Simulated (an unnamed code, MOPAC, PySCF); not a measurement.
Donor–acceptor adduct: BFH2 (SMILES BF) (first 4 atoms) with H2O (SMILES O); geometry from B3LYP-D3(BJ)/def2-TZVP, rigid monomers moved along the line of their centres of mass till B1···O5 is 3.16 Å.
(charge 0, multiplicity 1):
```xyz
7

B     -0.3208     0.5431     1.3224
F     -0.5859    -0.6921     0.7760
H      0.7139     1.0478     0.9814
H     -1.2811     1.2327     1.5314
O      0.4890     0.2491     4.3593
H      1.2338    -0.3683     4.3332
H     -0.2590    -0.2288     4.7449
```

Interaction energies are E(AB) − E(A) − E(B) at the monomers' geometry in the complex; basis-set methods are counterpoise corrected. Rows marked so take none.

Frozen-core correlation. CBS(a, b) extrapolates the correlation energy as X⁻³ and adds the Hartree–Fock energy of set b. Rows in 3-21G, 6-31G*, STO-3G carry no dispersion term and start afresh at each structure (6-31G* with six Cartesian d functions). MP2/6-31G* freezes PySCF's default core. The state that AM1, PM7 reach isn't checked; PM7 holds dispersion and hydrogen-bond terms.

Run with the unnamed code (Gaussian orbitals); MOPAC for AM1, PM7 (differences of heats of formation); PySCF for 3-21G rows, 6-31G* rows, STO-3G rows, the dispersion terms.

Other levels give for the interaction energy: PBE/def2-TZVPPD -14.1; B3LYP/def2-TZVPPD -12.2; B3LYP-D3(BJ)/def2-TZVPPD -14.8; wB97M-V/def2-TZVPPD -14.9; CCSD(T)/CBS(aug-cc-pVDZ, aug-cc-pVTZ) -14.7 kJ/mol.

### Question
What do these common cheap choices give for the same quantity: AM1, PM7, HF/STO-3G (no counterpoise), HF/6-31G* (no counterpoise), B3LYP/3-21G (no counterpoise), M06-2X/6-31G* (no counterpoise), MP2/6-31G*, MP2/6-31G* (no counterpoise)?

### Answer
AM1 -1.6; PM7 -8.8; HF/STO-3G (no counterpoise) -8.4; HF/6-31G* (no counterpoise) -18.8; B3LYP/3-21G (no counterpoise) -35.3; M06-2X/6-31G* (no counterpoise) -21.7; MP2/6-31G* -14.9; MP2/6-31G* (no counterpoise) -21.4 kJ/mol. They span -35.3 to -1.6 kJ/mol.

The unnamed code is a quantum-chemistry and plane-wave program.
